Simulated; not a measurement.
Series: mixed sandwiches, spin qubits among them. Gas-phase values, no solvent. Each species was relaxed from one start; no search for lower structures was made at this level. Multiplicities of some members were assumed. In the def2 sets, heavy atoms carry core potentials.

The numbers are results of an electronic-structure code with PBE0-D3(BJ)/def2-TZVP // r2SCAN-D4/def2-SVP, not measurements.

| species | HOMO–LUMO gap (eV) | coordination number | HOMO (eV) |
|---|---|---|---|
| CpV(C7H7) (trovacene) | – | ___ | – |
| CpTi(C7H7) (troticene) | 3.84 | 12 | ___ |
| CpCr(C7H7) | 4.55 | ___ | -4.95 |
| CpCo(C4H4) | 5.98 | ___ | -6.24 |
| CpSc(cot) | 5.16 | 13 | -5.80 |
| CpY(cot) | 5.26 | ___ | -5.72 |
| [CpFe(C6H6)]+ | 6.21 | 11 | -11.47 |
| CpFe(C6H6) | – | 11 | – |

Complete the blanks.


- CpV(C7H7) (trovacene), coordination number: 12
- CpTi(C7H7) (troticene), HOMO (eV): -5.29
- CpCr(C7H7), coordination number: 12
- CpCo(C4H4), coordination number: 9
- CpY(cot), coordination number: 13
